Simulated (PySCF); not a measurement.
# Computed data sheet: cis-Hf(NCMe)2Cl4 (`CC#[N]->[Hf]([Cl])([Cl])([Cl])([Cl])<-[N]#CC`)

Compound: cis-Hf(NCMe)2Cl4, C4H6Cl4HfN2 (singlet state).
Bonds: Hf1–N2, Hf1–Cl8, Hf1–N9, Hf1–Cl15, Hf1–Cl16, Hf1–Cl17, N2–C3, C3–C4, N9–C10, C10–C11. Hydrogens: H5, H6, H7 on C4; H12, H13, H14 on C11.

**PBE0-D3(BJ)/def2-SVP geometry optimisation, gas phase, def2 core potentials past Kr (PySCF)**

```yaml
Rotational_constants_A_B_C: 0.443, 0.418, 0.321 GHz
```

CAM-B3LYP/def2-SVPD ground state and vertical TDDFT (core frozen in the response) (PySCF):

```yaml
Dipole_moment: 12.51 D
HOMO_energy: -9.17 eV
LUMO_energy: -0.68 eV
HOMO–LUMO_gap: 8.49 eV
Lowest_singlet_excitation: 5.40 eV (229 nm, f = 0.000)
Strongest_line_among_the_10_lowest_singlet_transitions: S9 at 5.96 eV (208 nm, f = 0.007)
Lowest_triplet_excitation_Tamm–Dancoff: 5.33 eV
Static_isotropic_polarisability: 160.1 au
```

**B3LYP/pcSseg-1 (def2-TZVP on Hf) ground state and GIAO shieldings (PySCF)**

```yaml
13C_chemical_shifts_computed_TMS_as_zero_by_class: 126.5 (C3/C10), 1.0 (C4/C11) ppm
1H_chemical_shifts_computed_TMS_as_zero_by_class: 2.16 (H5/H6/H7/H12/H13/H14) ppm
```

Monoisotopic mass from the formula: 401.8751 u.

The rotational constants make it an asymmetric top with κ = (2B − A − C)/(A − C) = 0.6, nearer the oblate limit (+1). No computed singlet falls in the visible range (750 to 380 nm, 1.65 to 3.26 eV); S1 lies 2.14 eV above its blue end. S1 lies 3.09 eV below the HOMO–LUMO gap; its leading configuration is HOMO→LUMO, weight 0.92. With B = h/(8π²I), that is 505.379 GHz u Å² over I, the principal moments of inertia are 1141.3, 1209.9 and 1573.9 u Å² (most abundant isotopes). The polarisability is 23.72 Å³ as a volume (1 au = 0.148185 Å³). In wavenumbers S1 is 43600 cm⁻¹ (1 eV = 8065.54 cm⁻¹). The largest Löwdin shares of the HOMO are 0.26 on Cl17, 0.24 on Cl8, 0.24 on Cl16 and 0.23 on Cl15. The largest Löwdin shares of the LUMO are 0.36 on Hf1, 0.11 on N2 and 0.11 on N9.

Atoms past krypton carry effective core potentials; spin–orbit coupling is left out. Atoms bound to Hf lack the heavy atom's spin–orbit term in their shielding, so their NMR values are less reliable. NMR classes are plain means over equivalent atoms (diastereotopic ones count apart unless rotation or inversion swaps them), as if these changed places fast; in this geometry the members of some classes differ.

For the geometry optimisation (PBE0-D3(BJ)/def2-SVP), on an Arm Neoverse V1 with one thread, no GPU, shared host with 32 logical CPUs at a one-minute load of 24, this took 11 min of wall time and 1.3 GiB of memory at its peak.
